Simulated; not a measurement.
HFSi, SMILES `F[SiH]` (charge 0, multiplicity 3).

Z-matrix (Å, degrees):
```
Si
F 1 1.6061
H 1 1.4933 2 114.01
```
Charge 0, spin multiplicity 3.

Task: Give the CASSCF energy and the corrected energy for frozen-core SC-NEVPT2@CASSCF(2e,2o)/cc-pVTZ // PBE0-D3(BJ)/def2-TZVP.

Result: 
For this triplet (the ground state of HSiF is a singlet), each active orbital holds one electron by construction, so the CASSCF energy equals the ROHF energy, -388.9694 Ha. The corrected energy is -389.3013 Ha.
